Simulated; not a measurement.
Start from `N[SiH2]CS[SiH3]` and change one atom or group to get `C=NCS[SiH3]`.

PBE0-D4/def2-TZVP geometries, multiplicity 1. Each molecule was computed in one conformer, which needn't be the lowest.

```json
{"property": "size of the dipole moment (B3LYP/def2-TZVPP) / D", "`N[SiH2]CS[SiH3]`": "0.88"}
{"property": "HOMO energy (PBE0/def2-TZVPP) / eV", "`N[SiH2]CS[SiH3]`": "-7.00"}
{"property": "HOMO–LUMO gap (PBE0/def2-TZVPP) / eV", "`N[SiH2]CS[SiH3]`": "7.01"}
{"property": "HOMO energy (B3LYP/def2-TZVPP) / eV", "`N[SiH2]CS[SiH3]`": "-6.76"}
{"property": "HOMO energy (ωB97M-V/def2-TZVPP) / eV", "`N[SiH2]CS[SiH3]`": "-9.20"}
{"property": "size of the dipole moment (ωB97M-V/def2-TZVPP) / D", "`N[SiH2]CS[SiH3]`": "0.87"}
```

(1) What does the change do to each property? (Estimate.)

Answers

(1) The calculation gave: 
| property | `C=NCS[SiH3]` | shift |
| --- | --- | --- |
| size of the dipole moment (B3LYP/def2-TZVPP) / D | 2.37 | 1.49 |
| HOMO energy (PBE0/def2-TZVPP) / eV | -6.96 | 0.04 |
| HOMO–LUMO gap (PBE0/def2-TZVPP) / eV | 6.04 | -0.97 |
| HOMO energy (B3LYP/def2-TZVPP) / eV | -6.72 | 0.04 |
| HOMO energy (ωB97M-V/def2-TZVPP) / eV | -9.15 | 0.05 |
| size of the dipole moment (ωB97M-V/def2-TZVPP) / D | 2.43 | 1.56 |

Dipoles are sizes alone; their direction can turn.

B3LYP here is the variant with VWN-RPA as its local correlation; programs differ in this.

Positive LUMOs are unbound, so they and the gaps depend on the basis.

Wall times of runs on species here (12 to 14 atoms): PBE0-D4/def2-TZVPP single point (2 runs), 1.6 to 4.4 s each on 2 to 4 threads, plus one NVIDIA H100 GPU for one of the runs; PBE0-D4/def2-TZVP vibrational analysis, 3.5 min on 4 threads. They ran on AMD EPYC 7R13 or Intel Xeon Platinum 8259CL (where recorded). Some hosts and some GPUs were shared, so the times are rough. The program was a development build.
